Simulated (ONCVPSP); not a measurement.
uranium ONCV: all-electron and pseudo phase curves

- Element: uranium
- Generator: ONCVPSP 4.0.1
- Type: optimised norm-conserving Vanderbilt (ONCV)
- Functional: PBEsol
- Relativity: fully relativistic
- Frozen core: [Xe] 4f14 5d10
- Valence charge: 14
- Reference configuration: 5f3 6s2 6p6 (charge +3)
- Partial waves: 6s: rc 1.95 bohr, ncon 4, nbas 7, qcut 5.3 1/bohr, 3 projectors, debl 1.7 Ha; 6p: rc 2.10 bohr, ncon 3, nbas 7, qcut 4 1/bohr, 1 projector; d scattering state at 0.03 Ha: rc 1.95 bohr, ncon 5, nbas 8, qcut 4.6 1/bohr, 1 projector; 5f: rc 1.45 bohr, ncon 5, nbas 9, qcut 9.6 1/bohr, 2 projectors, debl 2.2 Ha
- Local potential: polynomial inside 1.15 bohr (lpopt 4, dvloc0 6 Ha)
- Core correction: polynomial model core, fcfact 0.5

Open shells are filled in proportion to 2j + 1.

In the s channel the program set the typed energies aside and used -2.581, 0.250, 1.950 Ha. In the d channel the program set the typed energies aside and used 0.050 Ha (j = l + 1/2; the other j can differ).

The phase is arctan(r·R′/R) of the radial function R(r), unwrapped; energies in Ha, scanned from -4 to 5 Ha. A pole is an energy at which the radial function vanishes at the test radius. The pseudo phase is shifted by a multiple of π to meet the all-electron one at the reference energy, and phase errors are pseudo minus all-electron; the curves can meet again beyond the range given. Levels narrower than the energy grid can be missing from the lists of poles.

```json
{"channel": "s", "radius (bohr)": "1.98", "reference energy (Ha)": "-2.58", "poles, all-electron": "-1.81", "poles, pseudo": "-1.81", "unbroken range about the reference energy with phases within 0.05 rad": "the whole range", "phase error 1 Ha above the reference energy (rad)": "-0.000"}
{"channel": "p3/2", "radius (bohr)": "2.13", "reference energy (Ha)": "-1.59", "poles, all-electron": "-0.47", "poles, pseudo": "-0.79, 0.26", "unbroken range about the reference energy with phases within 0.05 rad": "below -0.8", "phase error 1 Ha above the reference energy (rad)": "-0.212"}
{"channel": "p1/2", "radius (bohr)": "2.13", "reference energy (Ha)": "-1.92", "poles, all-electron": "-1.20", "poles, pseudo": "-1.27, 0.60", "unbroken range about the reference energy with phases within 0.05 rad": "below -0.9", "phase error 1 Ha above the reference energy (rad)": "-0.043"}
{"channel": "d5/2", "radius (bohr)": "1.98", "reference energy (Ha)": "0.05", "poles, all-electron": "2.08", "poles, pseudo": "1.34, 3.78", "unbroken range about the reference energy with phases within 0.05 rad": "-0.7 to 1.2", "phase error 1 Ha above the reference energy (rad)": "-0.034"}
{"channel": "d3/2", "radius (bohr)": "1.98", "reference energy (Ha)": "0.05", "poles, all-electron": "1.85", "poles, pseudo": "0.74, 3.78", "unbroken range about the reference energy with phases within 0.05 rad": "below 0.2", "phase error 1 Ha above the reference energy (rad)": "-0.304"}
{"channel": "f7/2", "radius (bohr)": "1.47", "reference energy (Ha)": "-0.93", "poles, all-electron": "0.76", "poles, pseudo": "0.76", "unbroken range about the reference energy with phases within 0.05 rad": "the whole range", "phase error 1 Ha above the reference energy (rad)": "+0.000"}
{"channel": "f5/2", "radius (bohr)": "1.47", "reference energy (Ha)": "-0.96", "poles, all-electron": "0.66", "poles, pseudo": "0.66", "unbroken range about the reference energy with phases within 0.05 rad": "the whole range", "phase error 1 Ha above the reference energy (rad)": "+0.000"}
```

Note: no bound ghost flagged; GHOST(+) flagged for s at 74.2 eV, s at 74.4 eV.

Phases in the f5/2 channel:

| E (Ha) | all-electron | pseudo |
| --- | --- | --- |
| -3.98 | 1.145 | 1.145 |
| -3.50 | 1.074 | 1.074 |
| -3.02 | 0.960 | 0.960 |
| -2.54 | 0.756 | 0.756 |
| -2.06 | 0.340 | 0.340 |
| -1.58 | -0.385 | -0.385 |
| -1.10 | -0.972 | -0.972 |
| -0.62 | -1.264 | -1.264 |
| -0.14 | -1.421 | -1.421 |
| 0.34 | -1.520 | -1.520 |
| 0.82 | -1.594 | -1.594 |
| 1.30 | -1.657 | -1.657 |
| 1.78 | -1.718 | -1.718 |
| 2.26 | -1.783 | -1.783 |
| 2.74 | -1.863 | -1.863 |
| 3.22 | -1.975 | -1.975 |
| 3.70 | -2.152 | -2.152 |
| 4.18 | -2.478 | -2.476 |
| 4.66 | -3.067 | -3.063 |

The phases are scanned on a grid, which can step over a narrow ghost, so a range of agreement may be shorter than given.

Timing: the ONCVPSP run behind this took 9.8 s (wall time) on one thread (processor not recorded).
